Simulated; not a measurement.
Molecule: C$_{5}$H$_{11}$O, net charge 0, doublet state. It need not be the lowest isomer of its formula. SMILES: C[C](C)CCO
Geometry from a B3LYP-D3(BJ)/def2-TZVP optimisation:
```xyz
17

C     -1.6276     0.7875     1.1536
C     -1.1009     0.0285    -0.0156
C     -1.6617    -1.3235    -0.2949
C      0.2006     0.4286    -0.6293
C      1.4139    -0.1123     0.1304
O      2.5896     0.3308    -0.5431
H     -2.7202     0.7498     1.1976
H     -1.3216     1.8355     1.1274
H     -1.2706     0.3749     2.1115
H     -2.7538    -1.3271    -0.2275
H     -1.3784    -1.6827    -1.2866
H     -1.3102    -2.0766     0.4293
H      0.2689     0.0652    -1.6591
H      0.2923     1.5183    -0.6620
H      1.3966     0.2549     1.1638
H      1.3729    -1.2080     0.1600
H      3.3614    -0.0029    -0.0749
```
Charge 0, spin multiplicity 2.

Property: atomisation energy (electronic, to ground-state atoms), in kcal/mol. Cores are frozen in the correlated levels unless marked. UHF or UKS for open shells. No spin-orbit coupling. No relativistic terms. The coupled-cluster limit lacks core correlation, which all-electron functionals hold. Basis-set limits of correlation are two-point, X^-3; Hartree-Fock from the larger set. The bracket is a focal-point correction in the basis named.

```tsv
level	program	atomisation energy (kcal/mol)
PBE0/6-31G*	unnamed code	1596.9
PBE0-D4/def2-TZVPD	unnamed code + dftd4	(withheld)
B2GP-PLYP-D4/def2-TZVPD	unnamed code + dftd4	1569.2
B2PLYP-D4/def2-TZVPD	unnamed code + dftd4	1574.4
B2PLYP/def2-TZVPD	unnamed code	1569.1
RI-MP2/CBS(cc-pVTZ,cc-pVQZ)+[CCSD(T)-MP2]/cc-pVTZ	unnamed code	(withheld)
```

Problem. Complete the blanks.

Solution. 
- PBE0-D4/def2-TZVPD, atomisation energy (kcal/mol): 1601.5
- RI-MP2/CBS(cc-pVTZ,cc-pVQZ)+[CCSD(T)-MP2]/cc-pVTZ, atomisation energy (kcal/mol): 1589.9
